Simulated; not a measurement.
Program: an electronic-structure code.

Basis-set series for `CC(C)(C)C[SiH3]`. The species carries charge 0 and has multiplicity 1. The geometry is a stationary point of PBE0-D4/def2-TZVP.

```tsv
functional	basis	functions	energy (Eh)	HOMO (eV)	LUMO (eV)
PBE0-D4	def2-TZVPP	393	-488.17825	-8.37	0.66
PBE0-D4	def2-QZVPP	775	-488.19953	-8.38	0.35
ωB97M-V	def2-TZVPP	393	-488.38771	-10.60	2.14
ωB97M-V	def2-QZVPP	775	-488.40809	-10.60	1.52
```

Give the rows for def2-SVP. (Estimate.)

The calculation gave: 
| functional | basis | functions | energy (Eh) | HOMO (eV) | LUMO (eV) |
| --- | --- | --- | --- | --- | --- |
| PBE0-D4 | def2-SVP | 158 | -487.86443 | -8.38 | 1.12 |
| ωB97M-V | def2-SVP | 158 | -488.05685 | -10.60 | 2.82 |

Positive LUMOs are unbound and depend on the basis.

Wall time of a run on this molecule: wB97M-V/def2-QZVPP single point, 16 s. It ran on one NVIDIA H100 GPU, with 2 threads of AMD EPYC 7R13. Shared host and GPU; development build.
